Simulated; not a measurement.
Hs+, configuration [Rn] 5f14 6d5 7s2.

All-electron calculation, Dirac Kohn-Sham, PBE, spin-unpolarised, spherical densities, finite nucleus; open shells fill j = l - 1/2 first; Fermi nuclear charge, rms radius 5.97 fm (estimated from 0.836 A^(1/3) + 0.57 fm). Program: a radial shooting solver on a logarithmic mesh with Libxc functionals.

Energy parts (eV):
part                       energy
total                 -1166308.23
kinetic                1601259.04
electron-nucleus      -3170232.38
Hartree                 420420.01
exchange-correlation    -17754.90

Orbitals (lengths in bohr, moments of r in powers of bohr):
orbital  occ.  eigenvalue (eV)      <r^2>
1s1/2       2        -173481.8  0.0001601
2s1/2       2        -34631.03   0.002289
2p1/2       2        -33682.23   0.001497
2p3/2       4        -24850.32   0.002647
3s1/2       2        -9182.045    0.01503
3p1/2       2        -8723.313    0.01319
3p3/2       4        -6606.127    0.01917
3d3/2       4        -5886.291    0.01409
3d5/2       6        -5508.016    0.01562
4s1/2       2        -2567.541    0.06781
4p1/2       2        -2346.085    0.06608
4p3/2       4        -1752.025    0.09053
4d3/2       4        -1405.957    0.08657
4d5/2       6        -1306.343    0.09368
4f5/2       6        -851.1368    0.08149
4f7/2       8        -822.2986    0.08465
5s1/2       2        -642.2717     0.2669
5p1/2       2        -545.6453     0.2790
5p3/2       4        -381.0934     0.3808
5d3/2       4        -240.1111     0.4396
5d5/2       6        -216.3605     0.4777
6s1/2       2        -112.8303      1.180
6p1/2       2         -80.3500      1.388
5f5/2       6         -53.8827     0.7400
6p3/2       4         -49.8721      2.082
5f7/2       8         -49.3953     0.7803
7s1/2       2         -15.4269      7.736
6d3/2       4         -14.9715      4.178
6d5/2       1         -12.8828      4.851

The highest occupied level is 6d5/2 at -12.883 eV. For comparison, the ionisation energy in NIST's Atomic Spectra Database is 18.2 eV (semi-empirical). In exact Kohn-Sham theory the highest level is minus the ionisation energy, but local and semilocal functionals leave it too shallow, through self-interaction and a potential that decays too fast; potentials with the right tail come closer. Summed over all electrons, <r^2> = 71.43 bohr^2, which gives a Langevin (diamagnetic) susceptibility term of -56.6 x 10^-6 cm^3/mol. The density falls to 0.001 e/bohr^3 at r = 4.31 bohr.

Beside tabulated values, note that spin-unpolarised runs miss the spin-polarisation part of the exchange energy of open shells.

Cost: the calculation behind this took 0.28 s (wall time) on one thread (processor not recorded).
